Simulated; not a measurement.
Reaction (atomization): `CC[SiH](C)F` → 3 C• + F• + 9 H• + Si•

Gas-phase electronic energies from the program, PBE0-D4/def2-TZVP geometries. CBS: MP2 limit from def2 TZ/QZ plus the TZ coupled-cluster correction, frozen cores. This one scheme is used for every species, atoms too. For atomizations the MP2-based limit and the directly extrapolated one differ by several kJ/mol either way, and by 10 to 25 for some Ge, Se and Sn compounds, so smaller differences from it don't rank the levels. Functionals use def2-TZVPP. B3LYP here is the variant with VWN-RPA as its local correlation; programs differ in this. Open shells (•) are unrestricted, without spin–orbit coupling. Spin–orbit coupling would lower the free atoms: a little for C, F, Si. Each species was taken in one conformer, which may not be the lowest.

`CC[SiH](C)F`:

```xyz
14

C     0.661    1.683    0.199
C     0.685    0.360    0.962
Si   -0.641   -0.847    0.454
C    -0.575   -1.289   -1.350
F    -2.071   -0.167    0.744
H     1.440    2.363    0.550
H     0.819    1.532   -0.872
H    -0.299    2.192    0.320
H     0.578    0.538    2.038
H     1.655   -0.139    0.839
H    -0.574   -2.073    1.296
H    -0.676   -0.401   -1.979
H     0.376   -1.770   -1.592
H    -1.379   -1.981   -1.609
```

```csv
level,ΔE (kcal/mol),difference from CCSD(T)/CBS
PBE0-D4,1285.4,-2.0
CAM-B3LYP-D4,1292.0,4.6
B2PLYP,1273.4,-14.0
PBE-QIDH,1280.3,-7.1
r2SCAN,1286.1,-1.3
B3LYP,1275.1,-12.3
HF/def2-TZVPP,985.3,-302.1
CCSD/def2-TZVPP,1245.7,-41.7
HF/def2-QZVPP,987.1,-300.3
CCSD/CBS(def2),1274.2,-13.2
CCSD(T)/CBS,1287.4,0
```

(1) What do rigid-rotor, harmonic-oscillator terms from PBE0-D4/def2-TZVP frequencies (298.15 K, 1 bar) make of the CCSD(T)/CBS value? (An estimate is asked.)

Largest T1 diagnostic among the species: 0.012.

## Answers

(1) Computed: ΔZPE = -71.5 kcal/mol, ΔH = +1231.2 kcal/mol, ΔS = 1479 J/(mol·K), ΔG = +1125.8 kcal/mol. Open shells count their whole term as degenerate.

From r2SCAN to r2SCAN0 (25 % exact exchange), in def2-TZVPP and without D4, ΔE moves by −11.6 kcal/mol: exact exchange takes away binding that semilocal exchange gives to molecules. At CCSD(T), def2-SVP lies −64.4 kcal/mol from the extrapolated value and def2-TZVPP −28.5 kcal/mol: correlation converges slowly with the basis, and small sets miss more of it in the bonded molecule than in its fragments. In def2-TZVPP, CCSD(T) changes the Hartree–Fock value by +273.6 kcal/mol (the triples alone add +13.2 kcal/mol) and MP2 changes it by +285.5 kcal/mol; breaking electron pairs costs correlation energy, which Hartree–Fock lacks.

Wall times of runs on species here (14 atoms): PBE0-D4/def2-TZVPP single point, 1.3 s; CAM-B3LYP-D4/def2-TZVPP single point, 1.6 s; CCSD(T)/def2-SVP single point, 2.4 s; PBE0-D4/def2-TZVP relaxation, 8 s; CCSD(T)/def2-TZVPP single point, 75 s; PBE0-D4/def2-TZVP vibrational analysis, 81 s. They ran on 4 threads of AMD EPYC 9R45. The hosts were shared, and the program was a development build.
